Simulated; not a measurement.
Cm77+, configuration [Ar] 3d1 (the NIST ground configuration). All-electron calculation, scalar-relativistic Kohn-Sham, r2SCAN, spin-polarised, spherical densities, finite nucleus; open shells are filled with parallel spins first (spin-orbit coupling, left out, can overturn this in heavy ions); meta-GGA in the generalised Kohn-Sham scheme; Fermi nuclear charge, rms radius 5.8153 fm. Program: a radial shooting solver on a logarithmic mesh with Libxc functionals.

Radial electron density D(r) = 4 pi r^2 rho(r):

```
   r/bohr * D(r) (the largest magnitude, 176, reaches the edge; | marks zero)
 0.001875 |                 *
 0.002097 |                   *
 0.002365 |                      *
 0.002645 |                        *
 0.002982 |                           *
 0.003336 |                             *
 0.003761 |                                *
 0.004207 |                                   *
 0.004743 |                                     *
 0.005305 |                                       *
 0.005981 |                                         *
  0.00669 |                                          *
 0.007543 |                                           *
 0.008437 |                                           *
 0.009513 |                                          *
  0.01064 |                                         *
    0.012 |                                       *
  0.01342 |                                      *
  0.01513 |                                     *
  0.01692 |                                     *
  0.01908 |                                      *
  0.02134 |                                        *
  0.02406 |                                           *
  0.02691 |                                               *
  0.03035 |                                                   *
  0.03394 |                                                     *
  0.03827 |                                                      *
   0.0428 |                                                    *
  0.04826 |                                               *
  0.05398 |                                         *
  0.06086 |                                 *
  0.06808 |                           *
  0.07676 |                       *
  0.08585 |                      *
   0.0968 |                        *
   0.1083 |                          *
   0.1221 |                          *
   0.1365 |                        *
    0.154 |                    *
   0.1722 |              *
   0.1942 |        *
   0.2172 |    *
   0.2448 | *
   0.2739 |*
   0.3088 *
   0.3454 *
   0.3894 *
   0.4356 *
   0.4911 *
```

D(r) has 3 maxima, at r = 0.00785, 0.0374, 0.118 bohr, and minima at 0.0164, 0.0845 bohr, inside which lie 1.85, 10.55 electrons.

The calculation behind this took 0.13 s on one thread (processor not recorded).
